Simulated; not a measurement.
Reactions of CH$_{8}$GaNSi, SMILES `CN[SiH2][GaH2]`.

Program: an electronic-structure code. Geometries: PBE0-D4/def2-TZVP. ΔE: electronic, gas phase. CCSD(T)/CBS is the MP2 limit (def2-TZVPP, def2-QZVPP) plus CCSD(T) − MP2 in def2-TZVPP, frozen cores. This one scheme is used for every species. Double bonds are as drawn, so ΔE can hold a change between cis and trans. DFT in def2-TZVPP. For Ga outer-core shells are correlated without core-valence functions, which leaves a few kJ/mol of doubt a bond. Scalar relativity is left out up to krypton. Each species was taken in one conformer, which may not be the lowest.

```
                                                     reaction  MP2/CBS(def2) (kJ/mol)  CCSD/CBS(def2) (kJ/mol)  PBE0-D4 (kJ/mol)  CCSD(T)/CBS(def2) (kJ/mol)
            `CN[SiH2][GaH2]` + H₂S → `S[SiH2][GaH2]` + CH₃NH₂                     -17                      -14               -22                         -15
            `CN[SiH2][GaH2]` + H–F → `F[SiH2][GaH2]` + CH₃NH₂                     -70                      -77               -72                         -74
`CN[SiH2][GaH2]` + `B/C=C/O` → `B/C=C\O[SiH2][GaH2]` + CH₃NH₂                     -10                      -12                -6                         -11
              `CN[SiH2][GaH2]` + H₂O → `CN[SiH2]O` + `[GaH3]`                     -97                      -94               -83                         -92
         `CN[SiH2][GaH2]` + `BO` → `O[BH][GaH2]` + `CN[SiH3]`                      36                       34                38                          35
```

Largest T1 diagnostic: 0.014, for `O[BH][GaH2]`.

Wall-clock times of runs on species here (2 to 14 atoms): PBE0-D4/def2-TZVPP single point (14 runs), 0.15 to 7.5 s each on 2 threads, plus one NVIDIA H100 GPU for one of the runs; PBE0-D4/def2-TZVP vibrational analysis (13 runs), 0.8 s to 2.8 min each on 2 threads, plus one NVIDIA H100 GPU for 2 of the runs. They ran on various AMD EPYC, Arm Neoverse and Intel Xeon processors (where recorded). Some hosts and some GPUs were shared with other jobs. The program was a development build.
